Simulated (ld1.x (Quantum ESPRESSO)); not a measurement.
Transferability test, PAW potential for At (Z = 85)

astatine (At), PAW, made with ld1.x (Quantum ESPRESSO) 7.5 (PBEsol, scalar-relativistic). Core [Xe] 4f14, reference 5d10 6s1.5 6p5.5. Waves: 6s (bound): rcut 1.30, rcutus 1.65 bohr; 6s channel at -0.25 Ry: rcut 1.30, rcutus 1.65 bohr; 6p (bound): rcut 1.50, rcutus 2.05 bohr; 6p channel at 3.75 Ry: rcut 1.50, rcutus 2.05 bohr; 5d (bound): rcut 1.40, rcutus 1.70 bohr; 5d channel at 1 Ry: rcut 1.40, rcutus 1.70 bohr. Local part: all-electron potential smoothed inside 1.50 bohr (lloc = -2). Core correction: Bessel-smoothed model core inside 1.30 bohr. Augmentation charge: PSQ, inside the norm-conserving radii.

Energies are relative to the spin-unpolarised reference configuration 5d10 6s1.5 6p5.5; without spin polarisation the order of configurations can differ from experiment. The frozen-core shift is the all-electron ΔE with the core orbitals held at their reference shape minus the fully relaxed ΔE.

```csv
valence configuration,charge,ΔE all-electron (eV),error AE − PS (meV),frozen-core shift (meV)
5d10 6s2 6p5,0,-6.412,+1.1,-0.2
5d10 6s2 6p3,+2,22.864,-13,+12
5d10 6s2 6p2,+3,50.560,-27,+26
5d10 6s2 6p5.3,-0.3,-8.094,+2.0,-0.7
5d9 6s2 6p6,0,28.294,-75,+78
5d9 6s2 6p5,+1,39.944,-81,+88
```

Q: What are ΔE and the potential's error for 5d10 6s2 6p4?

A: ΔE = 4.108 eV all-electron; the error (AE − PS) is -4.1 meV.

A variational frozen-core shift is positive and of second order in the change. This column holds negative values, so the frozen-core run of ld1.x carries numerical noise or an error of first order here, and the column gives no more than the rough size of the effect.

Note: ghost state, extra bound levels that the all-electron valence spectrum of the same l lacks: s at -33.2 eV. A true bound ghost makes a file unfit for plane-wave use.

Run time: the calculation behind this took 2.9 s (wall time) on one thread (processor not recorded).
